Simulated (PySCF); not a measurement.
**Substituent chemical shifts**

Parent skeleton `[BH:1]1[NH:2][BH:3][NH:4][BH:5][NH:6]1`; one hydrogen on atom 1 is replaced by X. Hydrogens on one atom are averaged.

PySCF calculation with shieldings: GIAO PBE0/pcSseg-1 and geometry: PBE0-D3(BJ)/def2-SVP; relativity neglected, no solvent model, averaged over atoms made equivalent by symmetry, fast rotation or ring inversion, a single conformation.

Chemical shifts δ = σref − σ; 11B (σ = 100.73 ppm) vs BF3·OEt2; 15N (σ = 265.67 ppm) vs NH3; 1H (σ = 31.27 ppm) vs TMS, all at this level.

Parent (X = H): B1 27.5, N2/N6 145.8, B3/B5 27.5, N4 145.8, H(B3)/H(B5) 4.77 ppm. Effects are Δδ = δ(X) − δ(H), positive for deshielding.

(1) Order these by the shift of N4, most shielded first.
A. X = N=CH2
B. X = CH2OCH3
C. X = NMe2

(2) Order these by the shift of B1, most shielded first.
A. X = CH2OCH3
B. X = N=CH2
C. X = NMe2

Results:

(1) C (-9.5 ppm), A (-5.6 ppm), B (-1.7 ppm).

(2) C (-6.5 ppm), B (-1.4 ppm), A (+4.7 ppm).

Experimental scales use liquid or dissolved standards, which lie at an offset from isolated NH3 (liquid NH3: subtract about 20 ppm). Unscaled 15N shifts of sp2 nitrogen come out 20 to 40 ppm too high even then.

Run times: 4 timed runs behind this (PBE0/pcSseg-1 NMR shielding; inputs of 12 to 20 atoms) took 9.4 to 50 s of wall time each, on one thread of various AMD EPYC, Arm Neoverse and Intel Xeon processors. The hosts were shared with other jobs, which can slow a run.
